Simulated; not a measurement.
Values are calculated unless marked as measured or tabulated.
Xe, 54 electrons, occupied as [Xe].

Code: a radial shooting solver on a logarithmic mesh with Libxc functionals. Model: Dirac Kohn-Sham, PBE, spin-unpolarised, spherical densities, finite nucleus; Fermi nuclear charge, rms radius 4.7859 fm.

Energy parts (hartree):
part                        energy
total                  -7450.00514
kinetic                 7914.28170
electron-nucleus      -18114.87190
Hartree                 2937.79649
exchange-correlation    -187.21143

Orbitals (lengths in bohr, moments of r in powers of bohr; <r^-3> diverges for s and p1/2):
| orbital | occ. | eigenvalue (hartree) | <r^-3> | small-component weight |
|---|---|---|---|---|
| 1s1/2 | 2 | -1262.126 | - | 3.96e-02 |
| 2s1/2 | 2 | -196.3573 | - | 8.50e-03 |
| 2p1/2 | 2 | -184.4833 | - | 8.53e-03 |
| 2p3/2 | 4 | -172.5534 | 5569 | 8.08e-03 |
| 3s1/2 | 2 | -40.16379 | - | 2.54e-03 |
| 3p1/2 | 2 | -35.22759 | - | 2.48e-03 |
| 3p3/2 | 4 | -32.96171 | 1082 | 2.36e-03 |
| 3d3/2 | 4 | -24.27542 | 174.0 | 2.24e-03 |
| 3d5/2 | 6 | -23.79656 | 160.4 | 2.20e-03 |
| 4s1/2 | 2 | -7.24795 | - | 7.38e-04 |
| 4p1/2 | 2 | -5.50050 | - | 6.75e-04 |
| 4p3/2 | 4 | -5.04877 | 216.1 | 6.36e-04 |
| 4d3/2 | 4 | -2.22299 | 27.09 | 4.94e-04 |
| 4d5/2 | 6 | -2.15006 | 24.73 | 4.84e-04 |
| 5s1/2 | 2 | -0.72446 | - | 1.31e-04 |
| 5p1/2 | 2 | -0.33390 | - | 9.05e-05 |
| 5p3/2 | 4 | -0.28866 | 21.21 | 8.16e-05 |

The highest occupied level is 5p3/2 at -7.855 eV. The density falls to 0.001 e/bohr^3 at r = 4.41 bohr. For comparison, the ionisation energy in NIST's Atomic Spectra Database is 12.130 eV (measured). In exact Kohn-Sham theory the highest level is minus the ionisation energy, but local and semilocal functionals leave it too shallow, through self-interaction and a potential that decays too fast; potentials with the right tail come closer.

Time and hardware: the calculation behind this took 0.11 s of wall time on one thread of Arm Neoverse V2. The host was shared with other jobs, which can slow a run.
